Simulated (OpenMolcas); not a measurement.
# Rn3+: CASPT2 settings compared

```yaml
Program: OpenMolcas 26.06
Basis: ANO-RCC-VDZP [7s6p4d2f1g]
Scalar_Hamiltonian: DKH3, point nucleus
Active_space: 3 electrons in 3 orbitals (6p)
State_averaging: 2S+1 = 4 odd, 1 root; 2S+1 = 2 odd, 8 roots kept (CI in the orbitals of an earlier block)
Spin-orbit_coupling: RASSI with atomic mean-field integrals over the reference wave functions, term energies averaged over their components
```

Methods on the same reference wave functions:
A. CASSCF
B. SS-CASPT2, IPEA 0.2 Eh, imaginary shift 0.1 Eh (closed shells correlated: 5d 6s)
C. SS-CASPT2, IPEA 0.1 Eh, sigma1 regulariser 0.1 Eh (closed shells correlated: 6s)
D. XMS-CASPT2, IPEA 0.4 Eh, real shift 0.25 Eh (closed shells correlated: 5d 6s)

Energies in eV above 6s² 6p³ ²D°_3/2.

```csv
Level,A,B,C,D
6s² 6p³ ²D°_3/2 [51 %],0.0000,0.0000,0.0000,0.0000
6s² 6p³ ²D°_5/2,1.0571,0.955,0.982,0.912
6s² 6p³ ²P°_1/2,2.4867,2.217,2.279,2.114
6s² 6p³ ²P°_3/2 [59 %],6.1305,5.957,5.997,5.891
```

A puts 6s² 6p³ ⁴S°_3/2 [48 %] lowest. B puts 6s² 6p³ ⁴S°_3/2 [44 %] lowest. C puts 6s² 6p³ ⁴S°_3/2 [45 %] lowest. D puts 6s² 6p³ ⁴S°_3/2 [43 %] lowest.

Among B to D the level of the table that moves most is 6s² 6p³ ²P°_1/2, by 1300 cm-1 (lowest in D, highest in C). Moves below CASPT2's spread within the term are not significant.

The lowest spin-free term lies below A's lowest term by 0.403 hartree in B, 0.048 hartree in C, 0.396 hartree in D.

CASPT2 breaks the degeneracy within a term, and the mean is taken; among the terms shown or strongly mixed into the levels shown the widest spread is 1900 cm-1 (6s² 6p³ ²D°, D). Terms from blocks run as CI alone lack orbitals of their own. Spin-orbit splittings of 6p shells tend to come out small when the coupling is added on scalar orbitals. With the s shell closed, the reference lacks s² → p² mixing. The basis is small and was not contracted for so high a charge. Only configurations of the active space appear. Levels that lie high or do not pair safely by name in every column are left out.

A share in square brackets marks a mixed level and gives the weight of the term that names it, the lowest over the columns. ° marks odd parity.

Time and hardware: 4 timed runs behind this took 0.78 to 2.3 s of wall time each, on one thread of Arm Neoverse V2. Launch command: `OMP_NUM_THREADS=1 MOLCAS_MEM=2252 MOLCAS_PROJECT=a pymolcas a.inp > a.log`. The hosts were shared, so the times are rough.
